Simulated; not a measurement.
Species: fluoride with 2 H2O, sum formula H₄O₂F, charge -1, multiplicity 1. It need not be the lowest isomer of its formula. SMILES: O.O.[F-]

Atoms: F1, O2, H3, H4, O5, H6, H7. Bonds: O2-H3, O2-H4, O5-H6, O5-H7.

Optimised bond lengths (Å) and angles (degrees) at several levels: B3LYP-D3(BJ)/def2-TZVP with the program; PBE0/def2-TZVP with the program; wB97X-V/def2-TZVP with the program.

```csv
coordinate,B3LYP-D3(BJ)/def2-TZVP,PBE0/def2-TZVP,wB97X-V/def2-TZVP
O2-H3,0.962,0.959,0.961
O2-H4,1.021,1.021,1.017
H3-O2-H4,100.9,100.8,100.7
```
